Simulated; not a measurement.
Values are calculated unless marked as measured or tabulated.
Mg2+, 10 electrons, occupied as [Ne]. Code: a radial shooting solver on a logarithmic mesh with Libxc functionals. Model: Dirac Kohn-Sham, LDA (Slater exchange, Perdew-Wang correlation), spin-unpolarised, spherical densities, finite nucleus; Fermi nuclear charge, rms radius 3.057 fm.

Normalised radial functions P(r) = r R(r) (large component), r in bohr:

```
   r/bohr * 2p3/2 (the largest magnitude, 1.15, reaches the edge; | marks zero)
 0.009901 *
  0.01269 *
  0.01626 |*
  0.02083 |*
  0.02649 | *
  0.03394 | *
  0.04349 |   *
  0.05574 |     *
  0.07142 |        *
  0.09153 |            *
   0.1173 |                 *
   0.1491 |                        *
   0.1911 |                                *
   0.2448 |                                        *
   0.3138 |                                                *
   0.4021 |                                                     *
   0.5152 |                                                      *
   0.6603 |                                                  *
   0.8394 |                                          *
    1.076 |                              *
    1.378 |                   *
    1.766 |         *
    2.263 |   *
      2.9 |*
    3.717 *
    4.725 *
    6.055 *
    7.759 *
    9.943 *
```

2p3/2: eigenvalue -66.736 eV, 0 radial nodes, <r> = 0.685 bohr, 90 % of the charge inside 1.17 bohr.

Time and hardware: the calculation behind this took 0.07 s on one thread (processor not recorded).
